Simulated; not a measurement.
Input for Al(Cl)(OH)2(NH3) (AlClH5NO2), SMILES N.[Al]([OH])([Cl])[OH] (of its parts, which are bonded in the computed structure), neutral, multiplicity 1, CAM-B3LYP/def2-SVPD. The structure is a stationary point at r2SCAN-D4/def2-SVP. The structure was generated by enumeration; whether it is a known compound was not checked. One conformer was computed; it need not be the lowest.

Input:
```yaml
crystal:
  periodic: [false, false, false]
  atoms:
    - {symbol: Al, position_ang: [-0.27067212, -0.25959165, 0.00000000]}
    - {symbol: Cl, position_ang: [1.84303419, 0.12688121, -0.00000001]}
    - {symbol: O, position_ang: [-0.94397445, -0.76683877, 1.50289234]}
    - {symbol: H, position_ang: [-0.64371723, -1.52455030, 2.00926006]}
    - {symbol: O, position_ang: [-0.94397447, -0.76683879, -1.50289232]}
    - {symbol: H, position_ang: [-0.64371725, -1.52455032, -2.00926004]}
    - {symbol: N, position_ang: [-1.09408882, 1.55940852, -0.00000001]}
    - {symbol: H, position_ang: [-1.68056266, 1.65464293, -0.83262995]}
    - {symbol: H, position_ang: [-1.68056266, 1.65464294, 0.83262994]}
    - {symbol: H, position_ang: [-0.40207062, 2.31108633, -0.00000001]}
basis:
  gaussian:
    orbitals: def2-SVPD
hamiltonian:
  xc: {name: CAM-B3LYP}
```

Program output:

```
WARN dft: RAYON_NUM_THREADS=1 ignored (pool sized by the plan → 1); use --threads N
Functional definition: CAM-B3LYP
integrals: 0.12 GiB planned
1379 factors; their error is unknown
integrals: 0.15 GiB planned
557 factors; integrals over basis functions are off by at most 2.9e-5 eV
mean field: 1.06 GiB planned
mean field evaluation 1: about -24768.9749 eV, gradient 8.2e1 eV
mean field evaluation 2: about -24758.3210 eV, gradient 1.1e2 eV
mean field evaluation 4: about -24780.6981 eV, gradient 3.6e0 eV
mean field evaluation 8: about -24780.7232 eV, gradient 2.1e-2 eV
mean field evaluation 16: about -24780.8121 eV, gradient 5.5e-5 eV
mean field -24780.81205535 eV, -910.6780459964 hartree, gradient 1.3e-5 eV, S^2 0.000000; 0 other end points of the search recorded, 0 dependent functions left out
reference -24780.81219755 eV, -910.6780512221 hartree; 29, 29 occupied and 128, 128 virtual orbitals, 1379 factors
Total energy: -24780.81219755 eV, -910.6780512221 hartree
```

The run converged.

Cost: roughly 5 core-seconds.
